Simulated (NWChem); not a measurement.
```
               SMILES          formula  geometry optimised at
-  ------------------  ---------------  ---------------------
A         [SiH][SiH3]   Si2H4, singlet          PBE0/def2-SVP
B         [SiH3][PbH]  PbSiH4, singlet          PBE0/def2-SVP
C   [Cl][In]([Cl])[I]           InICl2          PBE0/def2-SVP
D  [Cl][In]([Cl])[Cl]            InCl3          PBE0/def2-SVP
```

Rank by vertical ionisation energy (ΔSCF), lowest first, as NWChem gives it at PBE/def2-SVP; def2 core potentials past Kr.

B (8.31 eV), A (8.71 eV), C (9.89 eV), D (10.65 eV)
